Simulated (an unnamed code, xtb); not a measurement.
One start relaxed at several levels (xtb for GFN2-xTB, else the unnamed code in def2-TZVP; the unnamed code runs restricted): Si7, start arrangement: pentagonal bipyramid.

```xyz
7

Si    -0.1022     1.4252    -1.3082
Si    -1.7812     0.7579     0.0783
Si    -0.9986    -0.9568     1.3566
Si     1.1640    -1.3492     0.7601
Si     1.7180     0.1230    -0.8869
Si     0.3730     0.7906     0.8322
Si    -0.3730    -0.7906    -0.8322
```
Charge 0, spin multiplicity 1.

The start has about D5h symmetry, which a relaxation tends to keep; saddle points are then followed down their imaginary modes, and whether a run stops on one can hang on numerical noise. Bonds are judged by distance (1.2 times the sum of covalent radii, 1.32 for bridging hydrogen, 1.5 where pieces are held stiffly; atoms across a flat four-ring of two O, N, S or halogen bridges, and doubly bridged s-block atoms, are not joined).

```csv
level,first stationary point,lowering from it (kcal/mol),final structure,point group,Si–Si bonds (Å),lowest mode (cm⁻¹),"rough cost (core-s, shared machine)"
GFN2-xTB,"saddle of order 9, 241i, 241i, 212i, 212i cm⁻¹",85.0,"planar, 7 bonds (7 Si with 2 neighbours)",C2v,2.197 to 2.306,38,-
B3LYP (VWN5)-D3(BJ),minimum,0.0,___,___,___,___,600
```

Q: Estimate the withheld B3LYP (VWN5)-D3(BJ) entries.

A: 
- B3LYP (VWN5)-D3(BJ), final structure: network as at the start; three-dimensional, 16 bonds (5 Si with 4 neighbours, 2 Si with 6 neighbours)
- B3LYP (VWN5)-D3(BJ), point group: D5h
- B3LYP (VWN5)-D3(BJ), Si–Si bonds (Å): 2.511 to 2.576
- B3LYP (VWN5)-D3(BJ), lowest mode (cm⁻¹): 150

The multiplicity was held at 1; other spin states were not compared, and one may lie lower.
